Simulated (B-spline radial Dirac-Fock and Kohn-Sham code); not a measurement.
# K-line shifts caused by a second vacancy in Hs

System: the free hassium atom in the configuration 1s2 2s2 2p6 3s2 3p6 3d10 4s2 4p6 4d10 4f14 5s2 5p6 5d10 5f14 6s2 6p6 6d7 7s1 (not the ground configuration).

The run's input, task.json:

```json
{"items": [{
  "Z": 108,
  "q": 0,
  "cfg": [[1, 0, 2], [2, 0, 2], [2, 1, 6], [3, 0, 2], [3, 1, 6], [3, 2, 10], [4, 0, 2], [4, 1, 6], [4, 2, 10], [4, 3, 14], [5, 0, 2], [5, 1, 6], [5, 2, 10], [5, 3, 14], [6, 0, 2], [6, 1, 6], [6, 2, 7], [7, 0, 1]],
  "A": 269,
  "rrms": 5.9666,
  "do": ["binding", "quiet", "double"]
}]}
```

Launch: `python xray_run.py task.json out`

Method: ΔSCF Dirac-Fock with Breit, self-energy and vacuum polarisation, finite nucleus, configuration average. Computed with a radial finite-basis atomic code. Each two-hole energy is an average over J within one jj subconfiguration, not an observable level; in light atoms, where LS coupling holds, the j-resolved values are not observed lines, and for a K spectator the Kα1 hypersatellite is nearly forbidden. No correlation.

Lines without a spectator: Kα2 (K-L2) 139323.8 eV, Kα1 (K-L3) 148041.3 eV, Kβ3 (K-M2) 164226.5 eV, Kβ1 (K-M3) 166331.0 eV. Shifts in eV with one spectator hole (a dash: not computed, or left out as unreliable):

```csv
spectator hole,Kα2,Kα1,Kβ3,Kβ1
K (1s),+1921.5,+2287.7,+2564.5,+2653.9
L2 (2p1/2),+304.6,+484.6,–,+754.6
L3 (2p3/2),+118.4,+169.5,+365.4,–
M2 (3p1/2),–,+88.5,+132.7,+162.0
M3 (3p3/2),+22.22,–,+72.7,+81.0
M4 (3d3/2),+4.71,+5.08,–,–
M5 (3d5/2),-1.64,+5.88,–,–
```
